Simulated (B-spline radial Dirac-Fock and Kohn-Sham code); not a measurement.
How the settings move the core levels of Cm⁶⁺

ΔSCF core binding energies without Breit or QED terms, calculated with a radial atomic solver. Keys: rel is the Hamiltonian (dirac, or spin-free x2c and nr, where L3 and M5 stand for the whole 2p and 3d shells), method is hf or an exchange,correlation pair (spin-unpolarised, also for the hole states), nuc the nuclear model, radius_factor scales its radius, rmax is the box in bohr, h the logarithmic mesh step, order the B-spline order, points the quadrature points per cell, c_factor scales the speed of light, and damp, ndamp, maxit and tol steer the iteration. The run stops when the commutator error falls below 10·tol·max(1, Z/10), or the numerical noise floor, and the energy has settled to about 1e-8 Ha; the virial ratio is −V/T.

Base input:

```json
{"items": [{"Z": 96, "q": 6, "cfg": [[1, 0, 2], [2, 0, 2], [2, 1, 6], [3, 0, 2], [3, 1, 6], [3, 2, 10], [4, 0, 2], [4, 1, 6], [4, 2, 10], [4, 3, 14], [5, 0, 2], [5, 1, 6], [5, 2, 10], [5, 3, 4], [6, 0, 2], [6, 1, 6]], "A": 247, "rrms": 5.8153, "do": "settings", "holes": ["K", "L3", "M5"],
  "settings": [{"rel": "dirac", "method": "hf", "nuc": "fermi", "radius_factor": 1.0, "rmax": 45.0, "h": 0.3, "order": 8, "points": 10, "c_factor": 1.0, "maxit": 60, "damp": 0.5, "ndamp": 3, "tol": 1e-08}]}]}
```

The ground state converged in 10 iterations, with total energy -31317.51326 Ha, virial ratio 1.79870 and highest orbital energy -88.26 eV. ΔSCF binding energies: K (1s) 129178.2 eV, L3 (2p3/2) 19131.1 eV, M5 (3d5/2) 4113.8 eV.

Changes from the base run:

```
                             changed setting  Δ total energy (Ha)   Δ K (eV)  Δ L3 (eV)  Δ M5 (eV)  iterations
method = "pw91,pw91"; h = 0.12; tol = 0.0001                    ?          ?          ?          ?           ?
                         radius_factor = 0.8             -7.25787     +76.02      -0.45      -0.12          10
                                   order = 6             +0.00344       0.00      +0.01      +0.01          10
                                  damp = 0.0              0.00000       0.00       0.00       0.00          10
 rel = "x2c"; method = "pw91,pw91"; h = 0.12            +85.75794     -67.34   +1235.55     +56.82          11
                        method = "pw91,pw91"            -16.84757    +105.00     -58.91     -30.70          10
                              c_factor = 1.5          +1832.90441  -11781.57    -107.06     +72.95          10
```

Question: What does the change method = "pw91,pw91"; h = 0.12; tol = 0.0001 do?

Answer: The total energy moves by -16.84789 Ha and the binding energies by K +104.99 eV, L3 -58.91 eV, M5 -30.70 eV; the run takes 9 iterations.
